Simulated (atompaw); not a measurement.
**PBE PAW (atompaw) dataset for lawrencium, scalar-relativistic all-electron reference.**

The input file (atompaw 4.2.0.5):

```
Lr 103
GGA-PBE scalarrelativistic loggrid 2001 logderivrange -3 5 201
7 7 6 5 0 0
7 0 1
7 1 2
6 2 0
0 0 0
c
c
c
c
c
c
v
c
c
c
c
c
v
c
c
c
v
c
v
3
3.00 2.75 2.30 2.85
y
0.35
n
y
0.5
n
y
0.1
n
y
0.25
n
custom polynom vanderbiltortho besselshape
bessel
3.00
3.00
3.00
3.00
3.00
3.00
1.10
1.10
PWSCFOUT
UPFDX 0.0125d0 UPFXMIN -7.d0 UPFZMESH 103.d0
END
```

Command:

```bash
atompaw < Lr.input > Lr.log
```

The program printed (summary file):

```
Completed calculations for Lr (AE)

 Exchange-correlation type: GGA, Perdew-Burke-Ernzerhof

 Radial integration grid is logarithmic
 r0 =   6.7864219E-05 h =   6.9900146E-03   n =      2001 rmax =   8.0000000E+01

 Scalar relativistic calculation

 AEatom converged in  34 iterations
   nz     = 103.00
   delta  =       2.195627529354E-13

 All Electron Orbital energies:
  n  l      occupancy      energy
  1  0      2.0000000E+00 -1.1344917E+04
  2  0      2.0000000E+00 -2.2199849E+03
  3  0      2.0000000E+00 -5.8003188E+02
  4  0      2.0000000E+00 -1.5731765E+02
  5  0      2.0000000E+00 -3.7054585E+01
  6  0      2.0000000E+00 -5.5556949E+00
  7  0      1.0000000E+00 -5.5906954E-01
  2  1      6.0000000E+00 -1.7515580E+03
  3  1      6.0000000E+00 -4.5343236E+02
  4  1      6.0000000E+00 -1.1626019E+02
  5  1      6.0000000E+00 -2.3795769E+01
  6  1      6.0000000E+00 -2.5133053E+00
  7  1      2.0000000E+00 -1.8901096E-01
  3  2      1.0000000E+01 -3.6389971E+02
  4  2      1.0000000E+01 -8.2131751E+01
  5  2      1.0000000E+01 -1.1941808E+01
  6  2      0.0000000E+00 -3.1183909E-01
  4  3      1.4000000E+01 -4.8292875E+01
  5  3      1.4000000E+01 -1.1905576E+00

 Total energy
   Total                    :   -75098.07412501031649

 ---
 Completed calculations for Lr (SC)

 Exchange-correlation type: GGA, Perdew-Burke-Ernzerhof

 Radial integration grid is logarithmic
 r0 =   6.7864219E-05 h =   6.9900146E-03   n =      2001 rmax =   8.0000000E+01

 Scalar relativistic calculation

 SCatom converged in   4 iterations
   nz     = 103.00
   delta  =       3.630994918644E-14

 Valence Electron Orbital energies:
  n  l      occupancy      energy
   7  0      1.0000000E+00 -5.5906953E-01
   7  1      2.0000000E+00 -1.8901097E-01
   6  2      0.0000000E+00 -3.1183909E-01
   5  3      1.4000000E+01 -1.1905576E+00

 Total energy
   Total                    :   -75098.07412505042157
   Valence                  :    -1337.05406466156182

 PAW parameters:
       lmax =            3
         rc =    3.0152662950901190
        irc =         1532
   rc_shape =    2.7533430267131855
    rc_vloc =    2.3118793126932711
    rc_core =    2.8512763576067193
   Vloc: truncated form - Vps(r)=A.sin(qr)/r for r<rc
   Projector type: polynomial pseudization + Vanderbilt ortho.
   Bessel compensation charge shape zeroed at   2.7533E+00

 Number of basis functions     8
 No.   n  nodes  l      Energy         Cp coeff         Occ
  1    7    6    0   -0.5590695E+00  0.1508029E+03  0.1000000E+01
  2  999    7    0    0.3500000E+00  0.6274485E+01  0.0000000E+00
  3    7    5    1   -0.1890110E+00  0.1777118E+04  0.2000000E+01
  4  999    6    1    0.5000000E+00  0.1213421E+03  0.0000000E+00
  5    6    3    2   -0.3118391E+00  0.1054528E+04  0.0000000E+00
  6  999    4    2    0.1000000E+00  0.3520094E+02  0.0000000E+00
  7    5    1    3   -0.1190558E+01 -0.1579773E+01  0.1400000E+02
  8  999    2    3    0.2500000E+00 -0.1747722E+02  0.0000000E+00

 Eigenvalues of overlap operator (in the basis of projectors):
    1        4.12808299E-02
    2        1.15542578E-01
    3        1.50787734E+00
    4        2.62746062E+00
    5        6.96496101E+01
    6        1.14308829E+02
    7        6.31088153E+02
    8        1.64905001E+03

 Orbital leakage outside PAW augmentation regions
   orb  is_core?  %out_of_sphere
   1 0    T           0.00
   2 0    T           0.00
   3 0    T          -0.00
   4 0    T           0.00
   5 0    T           0.00
   6 0    T           0.04
   7 0    F          53.89
   2 1    T           0.00
   3 1    T           0.00
   4 1    T           0.00
   5 1    T           0.00
   6 1    T           1.02
   7 1    F          88.79
   3 2    T          -0.00
   4 2    T          -0.00
   5 2    T           0.00
   6 2    F          32.79
   4 3    T           0.00
   5 3    F           0.28

 Summary of PAW energies
   Total valence energy     :  -1337.05406396482590
   Smooth energy            :    182.71197654244864
   One center               :  -1519.76604050727451
   Smooth kinetic           :    198.57539492548125
   Vloc energy              :      0.67140427515663
   Smooth exch-corr         :    -19.82322742298006
   One-center xc            :  -1145.42067283622464
```

Note: ghost state, extra bound levels that the all-electron valence spectrum of the same l lacks: p at -29.6 eV. A true bound ghost makes a file unfit for plane-wave use.

The run took about 8.6 s on one core of a shared server CPU.
